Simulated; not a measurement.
Reactions of ClGeH3O3 (`[OH][Ge]([OH])([OH])[Cl]`).

Isolated molecules relaxed with PBE0-D4/def2-TZVP; ΔE leaves out vibrations. CBS: MP2 limit from def2 TZ/QZ plus the TZ coupled-cluster correction, frozen cores. Functionals use def2-TZVPP. B3LYP here is the variant with VWN-RPA as its local correlation; programs differ in this. For Ge outer-core shells are correlated without core-valence functions, which leaves a few kJ/mol of doubt a bond. Scalar relativity is left out up to krypton. One conformer a species, not always the lowest.

```
                                                                                                       reaction  ωB97M-V (kJ/mol)  B3LYP-D4 (kJ/mol)
`[OH][Ge]([OH])([OH])[Cl]` + `[OH][Ge]([F])([Cl])[Cl]` → `[OH][Ge]([OH])([OH])[OH]` + `[F][Ge]([Cl])([Cl])[Cl]`                 2                  2
                     `[OH][Ge]([OH])([OH])[Cl]` + `[SiH3][SiH2]CS` → `[OH][Ge]([OH])([SiH3])[Cl]` + `O[SiH2]CS`               -81                -82
                     `[OH][Ge]([OH])([OH])[Cl]` + `FC[SiH](F)CCl` → `[OH][Ge]([OH])([Cl])[Cl]` + `OC[SiH](F)CF`                10                  7
           `[OH][Ge]([OH])([OH])[Cl]` + `C[SiH](F)[SiH2]Cl` → `[CH3][Ge]([OH])([OH])[Cl]` + `O[SiH](F)[SiH2]Cl`               -69                -70
        `[OH][Ge]([OH])([OH])[Cl]` + `[NH2][Al]([SH])[Cl]` → `[OH][Ge]([OH])([Cl])[Cl]` + `[NH2][Al]([OH])[SH]`                 3                  0
```

(1) Give the CCSD(T)/CBS values in the same order. (An estimate is asked.)

Largest T1 diagnostic: 0.012, for `[OH][Ge]([OH])([SiH3])[Cl]`.

## Answers

(1) The calculation gave: 1, -78, 16, -72, 5 kJ/mol.

Wall times of runs on species here (5 to 12 atoms): PBE0-D4/def2-TZVPP single point (15 runs), 1.2 to 5.5 s each; PBE0-D4/def2-TZVP vibrational analysis (13 runs), 40 s to 4.3 min each. They ran on 2 to 4 threads of various AMD EPYC, Arm Neoverse and Intel Xeon processors (where recorded). Some hosts were shared, and the program was a development build.
